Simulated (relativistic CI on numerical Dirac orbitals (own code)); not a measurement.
These numbers are calculated, not measured: Dirac-Coulomb-Breit CI, separate exchange-only KLI orbitals for each configuration, model QED (radiative potential, 1s self-energy scaled to tabulated hydrogen-like ionisation energies up to Z = 110 and extrapolated), unscaled Slater integrals (own radial code, finite nucleus).

CI space (outside the closed core [Xe] 4f14 5d10): 5f¹⁴6s²6p⁶, 5f¹⁴6s²6p⁵6d, 5f¹⁴6s²6p⁵6f, 5f¹⁴6s6p⁶6d, 5f¹³6s²6p⁶5g, 5f¹⁴6s²6p⁵7s, 5f¹³6s²6p⁶6d, 5f¹⁴6s²6p⁵6g, 5f¹³6s²6p⁶7s, 5f¹⁴6s6p⁶6f, 5f¹⁴6s²6p⁵7p, 5f¹⁴6s²6p⁵5g, 5f¹³6s²6p⁶7p, 5f¹⁴6s6p⁶6g, 5f¹³6s²6p⁶6f, 5f¹⁴6s²6p⁵7d, 5f¹⁴6s²6p⁵8s, 5f¹⁴6p⁶6d², 5f¹⁴6p⁵6d³, 5f¹⁴6p⁵6d²6f, 5f¹³6p⁶5g6d², 5f¹⁴6p⁵6d²7s, 5f¹³6p⁶6d³. Double excitations out of closed p, d and f shells are left out; levels of such configurations are missing from the list, as are those of other unlisted configurations, and high levels can miss mixing partners. These lack a partner that the ground configuration has and come out too high: 5f¹⁴6s²6p⁵6g, 5f¹³6s²6p⁶7s, 5f¹⁴6s²6p⁵7p, 5f¹⁴6s²6p⁵5g, 5f¹³6s²6p⁶7p.

At this charge energies of transitions that change n are usually good to better than 1 %, and those within a shell (Δn = 0) to a few per cent. Levels and lines within the n = 5 or 6 shells can be off by up to 10 % or somewhat more, and those that change n by about 2 %, since core polarisation is missing.

Outline of the computed level scheme of Mc XVI. Lowest level of each configuration: 5f¹⁴6s²6p⁶ ¹S0 at 0.000 eV; 5f¹⁴6s²6p⁵6d ³P°0 at 57.349 eV; 5f¹⁴6s²6p⁵7s ³P°2 at 96.067 eV; 5f¹³6s²6p⁶6d ³P°2 at 110.784 eV; 5f¹⁴6s²6p⁵7p ³P1 at 115.344 eV; 5f¹⁴6s²6p⁵6f ³D1 at 134.939 eV.

Some strong electric-dipole decays among the lowest 45 levels: 5f¹⁴6s²6p⁵6d ³D°1 → 5f¹⁴6s²6p⁶ ¹S0 (9.4e+11 s⁻¹); 5f¹³6s²6p⁶6d ¹P°1 → 5f¹⁴6s²6p⁶ ¹S0 (2.8e+11 s⁻¹); 5f¹⁴6s²6p⁵6d ¹P°1 → 5f¹⁴6s²6p⁶ ¹S0 (2.6e+11 s⁻¹); 5f¹⁴6s²6p⁵6f ³G4 → 5f¹⁴6s²6p⁵6d ³F°3 (2.5e+11 s⁻¹); 5f¹⁴6s²6p⁵6f ³G5 → 5f¹⁴6s²6p⁵6d ³F°4 (2.3e+11 s⁻¹); 5f¹⁴6s²6p⁵7s ¹P°1 → 5f¹⁴6s²6p⁶ ¹S0 (2.1e+11 s⁻¹); 5f¹⁴6s²6p⁵6f ³D2 → 5f¹⁴6s²6p⁵6d ³P°1 (1.4e+11 s⁻¹); 5f¹⁴6s²6p⁵6f ³F3 → 5f¹⁴6s²6p⁵6d ³D°2 (1.2e+11 s⁻¹).

LS names give the leading component of a level, which can be under half, so a name can repeat, a term be missing and a line seem to break the LS rules.

The calculation behind this took 3.7 s (wall time) on one thread of Arm Neoverse V2. The host was shared with other jobs.
